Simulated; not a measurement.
Values are calculated unless marked as measured or tabulated.
Species: neutral radium. Configuration: [Rn] 7s2.

Level of theory: scalar-relativistic Kohn-Sham, PBE, spin-polarised, spherical densities, finite nucleus; Fermi nuclear charge, rms radius 5.7211 fm (a radial shooting solver on a logarithmic mesh with Libxc functionals).

Energy parts (hartree):
| part | energy |
|---|---|
| total | -24962.9489 |
| kinetic | 28827.7607 |
| electron-nucleus | -62756.0327 |
| Hartree | 9401.4396 |
| exchange-correlation | -436.1165 |

Orbitals (lengths in bohr, moments of r in powers of bohr):
orbital  occ.  eigenvalue (hartree)      <r^2>   <1/r>
1s          2             -3826.344  0.0002963   113.5
2s          2             -703.2831   0.004453   26.72
2p          6             -592.9109   0.003896   22.83
3s          2             -174.4632    0.02853   9.882
3p          6             -143.4375    0.03012   8.773
3d         10             -114.5808    0.02502   8.180
4s          2             -42.80087     0.1334   4.293
4p          6             -32.64369     0.1543   3.815
4d         10             -21.76910     0.1700   3.443
4f         14             -10.01603     0.1772   3.087
5s          2              -8.89960     0.5987   1.891
5p          6              -5.86694     0.7652   1.633
5d         10              -2.54392      1.129   1.322
6s          2              -1.28333      3.138  0.7786
6p          6              -0.60966      4.960  0.6120
7s          2              -0.12052      25.40  0.2628

The highest occupied level is 7s at -3.280 eV. The electron density at the nucleus is 4.848e+06 e/bohr^3 (large components only). The density falls to 0.001 e/bohr^3 at r = 5.51 bohr. Summed over all electrons, <r^2> = 109.8 bohr^2, which gives a Langevin (diamagnetic) susceptibility term of -87 x 10^-6 cm^3/mol.

The run behind this took 0.25 s of wall time on one thread (processor not recorded).
